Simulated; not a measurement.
CH6BFSi, SMILES `CB(F)[SiH3]`. Total charge 0; spin multiplicity 1.

Cartesian coordinates in Å:
```
C -1.438 -0.294 0.637
B -0.271 0.625 0.173
F -0.390 1.943 0.326
Si 1.471 -0.032 -0.674
H -1.071 -1.024 1.367
H -2.281 0.250 1.068
H -1.795 -0.895 -0.208
H 1.615 0.522 -2.050
H 1.516 -1.518 -0.765
H 2.643 0.423 0.126
```

Give the diagnostics of a CCSD(T)/def2-TZVPP run (frozen core). (Estimate.)

Computed: T1 = 0.0131, largest single amplitude 0.033, largest double 0.026, (T) share of the correlation energy 3.2 %, 10 CCSD cycles. The RHF solution is stable towards an unrestricted one. T1 lies under the customary mark of 0.02 for closed shells.
